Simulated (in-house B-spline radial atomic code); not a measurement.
Pa7+: [Ne] 3s1 3p6 3d10 4s2 4p6 (4d3/2)4 (4d5/2)5 4f14 5s2 5p6 5d10 6s2 6p6 (with a hole in an inner shell)

Computed with a B-spline radial code for spherical atoms: Dirac-Hartree-Fock, average of the jj configuration, Fermi nucleus of rms radius 5.69952 fm.

Effective charges: Z_r = [3n² - l(l+1)]/(2<r>) from the radius, Z_e = n√(-2ε) from the energy, and Slater's rules. Values are occupation-weighted means over j. An effective charge above Z reflects the relativistic contraction of the inner shells.

| shell | electrons | ε (eV) | <r> (bohr) | Z_r | Z_e | Slater |
| --- | --- | --- | --- | --- | --- | --- |
| 1s | 2 | -113680 | 0.01388 | 108.08 | 91.41 | 90.70 |
| 2s | 2 | -21513 | 0.05748 | 104.38 | 79.53 | 86.85 |
| 2p | 6 | -18305 | 0.05333 | 93.75 | 73.36 | 86.85 |
| 3s | 1 | -5640.9 | 0.1495 | 90.33 | 61.09 | 80.10 |
| 3p | 6 | -4700.5 | 0.1521 | 82.17 | 55.76 | 80.10 |
| 3d | 10 | -3761.7 | 0.1397 | 75.15 | 49.88 | 70.85 |
| 4s | 2 | -1570.1 | 0.3223 | 74.46 | 42.97 | 64.10 |
| 4p | 6 | -1257.6 | 0.3434 | 66.97 | 38.46 | 64.10 |
| 4d | 9 | -900.55 | 0.3574 | 58.75 | 32.54 | 53.20 |
| 4f | 14 | -531.67 | 0.3504 | 51.37 | 25.00 | 42.45 |
| 5s | 2 | -443.27 | 0.6686 | 56.09 | 28.54 | 35.20 |
| 5p | 6 | -339.61 | 0.7386 | 49.42 | 24.98 | 35.20 |
| 5d | 10 | -211.92 | 0.8525 | 40.47 | 19.73 | 21.85 |
| 6s | 2 | -142.58 | 1.384 | 39.03 | 19.42 | 15.25 |
| 6p | 6 | -109.32 | 1.574 | 33.67 | 17.01 | 15.25 |

The least bound orbital is 6p3/2 at -105 eV, and it is also the most diffuse (<r> = 1.621 bohr). The part-filled 3s shell lies below the filled 6p shell in orbital energy.

For the 1s electron the small component carries 12.4 % of the norm, the zero-frequency Breit interaction raises the level by 489.2 eV, self-energy by 334.9 eV, and vacuum polarisation lowers it by 82.21 eV.

Time and hardware: the calculation behind this took 1.2 s (wall time) on one thread (processor not recorded).
